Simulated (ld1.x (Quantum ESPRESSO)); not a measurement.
# Cutoff test, Sb (Z = 51), PAW

ld1.x (Quantum ESPRESSO) 7.5 input, shortened:

```
&input
   title='Sb', zed=51., rel=1, dft='PBE', iswitch=3,
   config='[Kr] 4d10 5s2 5p2'
 /
 &inputp
   pseudotype=3, lpaw=.true., tm=.true., lloc=-1, rcloc=2.15,
   nlcc=.true., new_core_ps=.true., rcore=1.00,
   which_augfun='BESSEL', rmatch_augfun=1.00
 /
6
5S  1  0   2.00   0.00  1.55  2.00  0.0
5S  1  0   0.00  -0.75  1.55  2.00  0.0
5P  2  1   2.00   0.00  2.00  2.35  0.0
5P  2  1   0.00  -0.55  2.00  2.35  0.0
4D  3  2  10.00   0.00  1.30  1.80  0.0
4D  3  2   0.00  -2.30  1.30  1.80  0.0
 &test
   configts(1)='4d10 5s2 5p2'
 /
```

The pseudo-atom Hamiltonian at the reference potential is diagonalised in spherical Bessel functions j_l(qr) that vanish at 20 bohr, with q² up to the cutoff. All-electron valence levels (Ry): 5s -1.5169, 5p -0.8815, 4d -3.0875.

Problem. How do the lowest levels (Ry) of each channel move with the cutoff, and are there ghosts?

Solution.

```json
{"cutoff (Ry)": "8", "s #1": "-1.5146", "p #1": "-0.8811", "d #1": "-1.9849", "d #2": "-0.1955", "f #1": "-0.0604", "f #2": "0.0297", "Σ f·Δε (mRy)": "11031.9"}
{"cutoff (Ry)": "12", "s #1": "-1.5166", "p #1": "-0.8813", "d #1": "-2.6724", "d #2": "-0.2166", "f #1": "-0.0604", "f #2": "0.0295", "Σ f·Δε (mRy)": "4151.6"}
{"cutoff (Ry)": "18", "s #1": "-1.5168", "p #1": "-0.8815", "d #1": "-2.9991", "d #2": "-0.2302", "f #1": "-0.0605", "f #2": "0.0295", "Σ f·Δε (mRy)": "884.4"}
{"cutoff (Ry)": "25", "s #1": "-1.5169", "p #1": "-0.8815", "d #1": "-3.0692", "d #2": "-0.2371", "f #1": "-0.0605", "f #2": "0.0295", "Σ f·Δε (mRy)": "183.3"}
{"cutoff (Ry)": "40", "s #1": "-1.5170", "p #1": "-0.8815", "d #1": "-3.0867", "d #2": "-0.2530", "f #1": "-0.0605", "f #2": "0.0295", "Σ f·Δε (mRy)": "8.3"}
{"cutoff (Ry)": "50", "s #1": "-1.5170", "p #1": "-0.8815", "d #1": "-3.0873", "d #2": "-0.2551", "f #1": "-0.0605", "f #2": "0.0295", "Σ f·Δε (mRy)": "2.2"}
{"cutoff (Ry)": "60", "s #1": "-1.5170", "p #1": "-0.8815", "d #1": "-3.0874", "d #2": "-0.2552", "f #1": "-0.0605", "f #2": "0.0295", "Σ f·Δε (mRy)": "0.9"}
{"cutoff (Ry)": "80", "s #1": "-1.5170", "p #1": "-0.8815", "d #1": "-3.0875", "d #2": "-0.2553", "f #1": "-0.0605", "f #2": "0.0295", "Σ f·Δε (mRy)": "0.3"}
{"cutoff (Ry)": "400", "s #1": "-1.5170", "p #1": "-0.8815", "d #1": "-3.0875", "d #2": "-0.2554", "f #1": "-0.0605", "f #2": "0.0295", "Σ f·Δε (mRy)": "0.0"}
```

Result: no extra level below or beside the all-electron valence levels (s, p, d, f tested); 10 mRy is reached at 35 Ry and 1 mRy at 60 Ry.

Run time: the calculation behind this took 2.2 s (wall time) on one thread (processor not recorded).
